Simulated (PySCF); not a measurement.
**Structure and vertical S1–T1 gap**

Theory: TDA wB97X-D/def2-TZVP excited states, vertical, gas phase in PySCF. Geometry: PBE0-D3(BJ)/def2-SVP.

Each molecule in one low-energy conformer.

Scalar relativity is left out, which matters for the atoms heavier than Zn.

Question: How does the vertical S1–T1 gap change along this series?
- OCc1ccc(Cl)cc1 (H on C replaced by CH2OH)
- C#Cc1ccc(Cl)cc1 (H on C replaced by ethynyl)
- Fc1ccc(Cl)cc1 (H on C replaced by F)
- C=Cc1ccc(Cl)cc1 (H on C replaced by vinyl)
- Cc1ccc(Cl)cc1 (H on C replaced by CH3)
- Clc1ccc(Br)cc1 (H on C replaced by Br)

Answer: 
| molecule | S1 (eV) | S1 from | f(S1) | T1 (eV) | T1 from | S1 − T1 (eV) | S0–T1 spin-orbit coupling (cm⁻¹) | S1–T1 spin-orbit coupling (cm⁻¹) |
| --- | --- | --- | --- | --- | --- | --- | --- | --- |
| OCc1ccc(Cl)cc1 | 5.27 | HOMO→LUMO | 0.006 | 4.02 | HOMO→LUMO+1 | 1.25 | 0.82 | 0.65 |
| C#Cc1ccc(Cl)cc1 | 5.09 | HOMO→LUMO+1 / HOMO−1→LUMO | 0.001 | 3.52 | HOMO→LUMO | 1.57 | 0.01 | 0.02 |
| Fc1ccc(Cl)cc1 | 5.27 | HOMO→LUMO | 0.023 | 4.09 | HOMO→LUMO+1 | 1.18 | 0.00 | 0.02 |
| C=Cc1ccc(Cl)cc1 | 4.96 | HOMO→LUMO+1 | 0.085 | 3.21 | HOMO→LUMO | 1.75 | 0.03 | 0.02 |
| Cc1ccc(Cl)cc1 | 5.27 | HOMO→LUMO | 0.007 | 4.02 | HOMO→LUMO+1 | 1.25 | 0.51 | 0.06 |
| Clc1ccc(Br)cc1 | 5.17 | HOMO→LUMO | 0.006 | 3.94 | HOMO→LUMO+1 | 1.23 | 0.01 | 0.38 |

The vertical S1–T1 gap is lowest for Fc1ccc(Cl)cc1 and highest for C=Cc1ccc(Cl)cc1.

Cost: 6 timed runs behind this (inputs of 12 to 16 atoms) took 46 s to 1.7 min of wall time each (median 76 s), on one thread of Arm Neoverse V2. The hosts were shared, so the times are rough.
